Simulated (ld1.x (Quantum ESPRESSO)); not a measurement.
Configuration tests for Mg (ultrasoft)

ld1.x (Quantum ESPRESSO) 7.5 input, shortened:

```
&input
   title='Mg', zed=12., rel=1, dft='PZ', iswitch=3,
   config='[Ne] 3s1 3p1 3d-2'
 /
 &inputp
   pseudotype=3, tm=.true., lloc=-1, rcloc=1.00,
   nlcc=.true.,
   which_augfun='PSQ', rmatch_augfun_nc=.true.
 /
6
2S  1  0   2.00   0.00  0.95  1.05  0.0
3S  2  0   1.00   0.00  0.95  1.05  0.0
2P  2  1   6.00   0.00  1.00  1.15  0.0
3P  3  1   1.00   0.00  1.00  1.15  0.0
3D  3  2  -2.00  -0.05  0.70  0.90  0.0
3D  3  2  -2.00   0.90  0.70  0.90  0.0
 &test
   configts(1)='2s2 2p6 3s1 3p1'
 /
```

Energies are relative to the spin-unpolarised reference configuration 2s2 2p6 3s1 3p1; without spin polarisation the order of configurations can differ from experiment. Spin-polarised rows fill each open shell by Hund’s rule, majority spin first.

Its overlap operator is not positive definite in a basis up to 400 Ry (lowest eigenvalue s -0.26), so the file is unfit for use: the generalised eigenproblem breaks down once the basis is large enough, and its test numbers describe a broken file.

| valence configuration | charge | ΔE all-electron (eV) | error AE − PS (meV) |
| --- | --- | --- | --- |
| 2s2 2p6 3s2 3p0 | 0 | -3.523 | -0.1 |
| 2s2 2p6 3s1 3p0 | +1 | 4.551 | +0.2 |
| 2s2 2p6 3s0 3p0 | +2 | 19.599 | +0.2 |
| 2s2 2p6 3s0 3p2 | 0 | 3.746 | -0.1 |
| 2s2 2p6 3s1.5 3p0 | +0.5 | -0.331 | 0.0 |
| 2s2 2p6 3s0 3p1 | +1 | 8.942 | -0.3 |
| 2s1 2p6 3s2 3p0 | +1 | 87.385 | -110 |
| 2s2 2p6 3s1 3p1 (spin-polarised) | 0 | -0.690 | 0.0 |
| 2s2 2p6 3s1 3p0 (spin-polarised) | +1 | 4.230 | +0.1 |

The ghost test of this file was not conclusive.

Cost: the calculation behind this took 5.1 s of wall time on one thread (processor not recorded).
